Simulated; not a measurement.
Values are calculated unless marked as measured or tabulated.
All-electron atom: Lr XXXIII in [Xe] 4f14 5d3 (the NIST ground configuration).

Code: a radial shooting solver on a logarithmic mesh with Libxc functionals. Model: Dirac Kohn-Sham, BLYP, spin-unpolarised, spherical densities, finite nucleus; open shells fill j = l - 1/2 first; Fermi nuclear charge, rms radius 5.95 fm (estimated from 0.836 A^(1/3) + 0.57 fm).

Energy parts (eV):
total: -1014500.56
kinetic: 1339068.84
electron-nucleus: -2637532.30
Hartree: 299078.14
exchange-correlation: -15115.23

Orbitals (lengths in bohr, moments of r in powers of bohr; r(max) is where P^2 peaks):
| orbital | occ. | eigenvalue (eV) | r(max) |
|---|---|---|---|
| 1s1/2 | 2 | -154237.6 | 0.006496 |
| 2s1/2 | 2 | -30916.63 | 0.04045 |
| 2p1/2 | 2 | -30020.56 | 0.02771 |
| 2p3/2 | 4 | -23188.62 | 0.03820 |
| 3s1/2 | 2 | -8783.200 | 0.1151 |
| 3p1/2 | 2 | -8360.466 | 0.1056 |
| 3p3/2 | 4 | -6736.921 | 0.1260 |
| 3d3/2 | 4 | -6074.356 | 0.09597 |
| 3d5/2 | 6 | -5769.726 | 0.1012 |
| 4s1/2 | 2 | -3052.298 | 0.2542 |
| 4p1/2 | 2 | -2852.493 | 0.2489 |
| 4p3/2 | 4 | -2399.133 | 0.2868 |
| 4d3/2 | 4 | -2085.188 | 0.2727 |
| 4d5/2 | 6 | -2005.355 | 0.2829 |
| 4f5/2 | 6 | -1593.840 | 0.2334 |
| 4f7/2 | 8 | -1570.825 | 0.2377 |
| 5s1/2 | 2 | -1370.121 | 0.5030 |
| 5p1/2 | 2 | -1281.853 | 0.5089 |
| 5p3/2 | 4 | -1140.120 | 0.5728 |
| 5d3/2 | 3 | -1004.533 | 0.5878 |
| 5d5/2 | 0 | -979.9457 | 0.6047 |
| 6s1/2 | 0 | -779.5483 | 0.8882 |
| 6p1/2 | 0 | -737.8694 | 0.9111 |
| 6p3/2 | 0 | -678.3712 | 1.003 |

The highest occupied level is 5d3/2 at -1004.5 eV. For comparison, the ionisation energy in NIST's Atomic Spectra Database is 1020 eV (theoretical). In exact Kohn-Sham theory the highest level is minus the ionisation energy, but local and semilocal functionals leave it too shallow, through self-interaction and a potential that decays too fast; potentials with the right tail come closer. Summed over all electrons, <r^2> = 7.272 bohr^2, which gives a Langevin (diamagnetic) susceptibility term of -5.76 x 10^-6 cm^3/mol. The density falls to 0.001 e/bohr^3 at r = 1.38 bohr.

Beside tabulated values, note that spin-unpolarised runs miss the spin-polarisation part of the exchange energy of open shells.

The calculation behind this took 0.15 s on one thread (processor not recorded).
